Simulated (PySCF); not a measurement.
Identify the unknown among the candidates.

All candidates are C6H13NOSi.

* 1H NMR: chemical shifts (computed TMS as zero) by class: 8.55 (1 H), 6.57 (1 H), 6.53 (1 H), 6.01 (1 H), 5.18 (1 H), 4.42 (1 H), 1.93 (1 H), 0.98 (3 H), 0.95 (3 H) ppm [GIAO PBE0/pcSseg-1]
* NMR, other nuclei: isotropic shieldings of nuclei other than C and H, by class: 140 (1 N), -113 (1 O), 374 (1 Si) ppm [GIAO PBE0/pcSseg-1]
* Rotational structure: rotational constants A, B, C: 1.526, 1.148, 0.833 GHz [GFN2-xTB]
* 13C NMR: chemical shifts (computed TMS as zero) by class: 167.8 (1 C), 141.3 (1 C), 141.3 (1 C), 17.8 (1 C), 17.1 (1 C), 16.9 (1 C) ppm [GIAO PBE0/pcSseg-1]
* Dipole: 3.47 D [PBE0/pcSseg-1]

Electronic properties: PySCF, gas phase, density fitting. Levels stand in brackets. Geometry: GFN2-xTB, one conformer, isolated molecule. Each NMR value is the plain mean over a class of atoms that symmetry, rotation or inversion makes alike.

Question: Which candidate is it?
A. `CN(C)C(=O)C/C=C\[SiH3]`
B. `CC(=O)[C@H]1CCN([SiH3])C1`
C. `CCNC(=O)[C@@H]1CC[SiH2]1`
D. `C=C/C(C)=N\[C@H]([SiH3])CO`
E. `C=C[Si@@H](NC=O)C(C)C`

Answer: E. It is `C=C[Si@@H](NC=O)C(C)C`. Numbering: `[CH2:1]=[CH:2][Si@@H:3]([NH:4][CH:5]=[O:6])[CH:7]([CH3:8])[CH3:9]`. Its formula, C6H13NOSi, gives 2 degrees of unsaturation: 0 rings and 2 π bonds in the structure found. 6 carbons fall into 6 classes; from least to most shielded: amide carbonyl carbon [C5] (167.8 ppm), terminal =CH2 carbon [C1] (141.3 ppm), alkene CH carbon [C2] (141.3 ppm), methyl carbon [C8] (17.8 ppm), sp3 carbon bound to silicon [C7] (17.1 ppm), methyl carbon [C9] (16.9 ppm). Hydrogen classes from least to most shielded: 1 H on an amide carbonyl carbon, C5 (8.55 ppm), 1 H on a terminal =CH2 carbon, C1 (6.57 ppm), 1 H on an alkene CH carbon, C2 (6.53 ppm), 1 H on a terminal =CH2 carbon, C1 (6.01 ppm), 1 H on an SiH silicon, Si3 (5.18 ppm), 1 H on an amide nitrogen, N4 (4.42 ppm), 1 H on an sp3 carbon bound to silicon, C7 (1.93 ppm), 3 H on a methyl carbon, C9 (0.98 ppm), 3 H on a methyl carbon, C8 (0.95 ppm, a mean of values up to 0.6 ppm apart in this geometry). The other shieldings belong to: 140 ppm, amide nitrogen [N4]; -113 ppm, amide oxygen [O6]; 374 ppm, SiH silicon [Si3]. The optimised geometry has point group C1 and is an asymmetric top.

The others, at the same levels:
- `CC(=O)[C@H]1CCN([SiH3])C1` fails: its computed 13C shifts are 212.4 (1 C), 57.0 (1 C), 54.3 (1 C), 53.5 (1 C), 32.4 (1 C), 30.8 (1 C) ppm, 1H shifts are 4.63 (3 H), 3.58 (1 H), 3.16 (1 H), 3.15 (1 H), 2.75 (1 H), 2.51 (1 H), 2.39 (1 H), 2.11 (3 H), 1.62 (1 H) ppm and rotational constant A is 3.000 GHz (against 1.526 GHz).
- `C=C/C(C)=N\[C@H]([SiH3])CO` fails: its computed 13C shifts are 168.6 (1 C), 132.8 (1 C), 130.0 (1 C), 70.9 (1 C), 54.5 (1 C), 27.6 (1 C) ppm, 1H shifts are 6.97 (1 H), 5.96 (1 H), 5.93 (1 H), 4.46 (1 H), 4.03 (1 H), 3.88 (1 H), 3.63 (3 H), 2.26 (3 H), 1.45 (1 H) ppm and rotational constant A is 1.664 GHz (against 1.526 GHz).
- `CCNC(=O)[C@@H]1CC[SiH2]1` fails: its computed 13C shifts are 174.4 (1 C), 35.6 (1 C), 34.4 (1 C), 22.4 (1 C), 19.2 (1 C), 6.8 (1 C) ppm, 1H shifts are 4.92 (1 H), 4.69 (1 H), 4.57 (1 H), 4.01 (1 H), 3.52 (1 H), 2.67 (1 H), 2.43 (1 H), 2.21 (1 H), 1.52 (1 H), 1.39 (1 H), 0.99 (3 H) ppm and rotational constant A is 2.822 GHz (against 1.526 GHz).
- `CN(C)C(=O)C/C=C\[SiH3]` fails: its computed 13C shifts are 170.9 (1 C), 159.3 (1 C), 125.1 (1 C), 46.8 (1 C), 36.8 (1 C), 35.9 (1 C) ppm, 1H shifts are 6.95 (1 H), 6.05 (1 H), 4.15 (3 H), 3.18 (2 H), 3.08 (3 H), 3.04 (3 H) ppm and rotational constant A is 2.612 GHz (against 1.526 GHz).

Each candidate is one conformer, not necessarily the lowest. Dipoles, sizes and rotational constants follow the conformer. The torsions of the flexible species, by atom-mapped SMILES:
- `[CH2:1]=[CH:2][Si@@H:3]([NH:4][CH:5]=[O:6])[CH:7]([CH3:8])[CH3:9]`: C1–C2–Si3–N4 -35°, C2–Si3–N4–C5 -178°, Si3–N4–C5–O6 -1°, C2–Si3–C7–C8 59°
- `[CH2:1]=[CH:2]/[C:3]([CH3:4])=[N:5]\[C@H:6]([SiH3:7])[CH2:8][OH:9]`: C1–C2–C3–C4 -6°, C3–N5–C6–Si7 -87°, N5–C6–C8–O9 -64°, H–O9–C8–C6 54°
- `[CH3:1][CH2:2][NH:3][C:4](=[O:5])[C@@H:6]1[CH2:7][CH2:8][SiH2:9]1`: C1–C2–N3–C4 110°, C2–N3–C4–O5 8°, N3–C4–C6–C7 -162°
- `[CH3:1][N:2]([CH3:3])[C:4](=[O:5])[CH2:6]/[CH:7]=[CH:8]\[SiH3:9]`: C1–N2–C4–O5 5°, N2–C4–C6–C7 -75°, C4–C6–C7–C8 141°

The conformers of `CC(=O)[C@H]1CCN([SiH3])C1` aren't listed.

Cost: 5 timed runs behind this (PBE0/pcSseg-1 NMR shielding; inputs of 22 atoms) needed 54 s to 3 min of wall time each (median 56 s), on one thread of various AMD EPYC and Arm Neoverse processors (where recorded). Some hosts were shared with other jobs, which can slow a run.
